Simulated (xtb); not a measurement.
xtb input:

```bash
xtb mol.xyz --gfn 1 --sp --chrg 1 --uhf 0
```
mol.xyz:
```
21

N      0.00007313    -0.00010792    -0.00010507
H     -1.03586074    -0.03574813    -0.12961841
H      0.34283562     0.96634077    -0.19933786
H      0.23698021    -0.25757015     0.98416682
H      0.45631917    -0.67342724    -0.65560459
N      0.96858069     2.73109356    -0.56293581
H      0.71457047     3.04712045    -1.49429092
H      0.59163792     3.41594828     0.08568238
H      1.97993916     2.80277212    -0.50098317
N     -2.92743349    -0.10064377    -0.36595258
H     -3.41279127     0.57692670     0.21468800
H     -3.20382648     0.09173662    -1.32429417
H     -3.31531165    -1.00982839    -0.13196456
N      0.66940948    -0.72751359     2.78146225
H      1.66480273    -0.65605171     2.97094049
H      0.20427179    -0.13093043     3.45936553
H      0.40175688    -1.68122411     3.00645168
N      1.28938703    -1.90285312    -1.85249299
H      2.28009288    -2.01835318    -1.66018311
H      0.87711562    -2.82989833    -1.80308754
H      1.21734980    -1.60763933    -2.82176121
```

Task: Which total energy does the run end on?

Result: -24.33895 Eh (GFN1-xTB).

It need not be the lowest isomer of its formula.
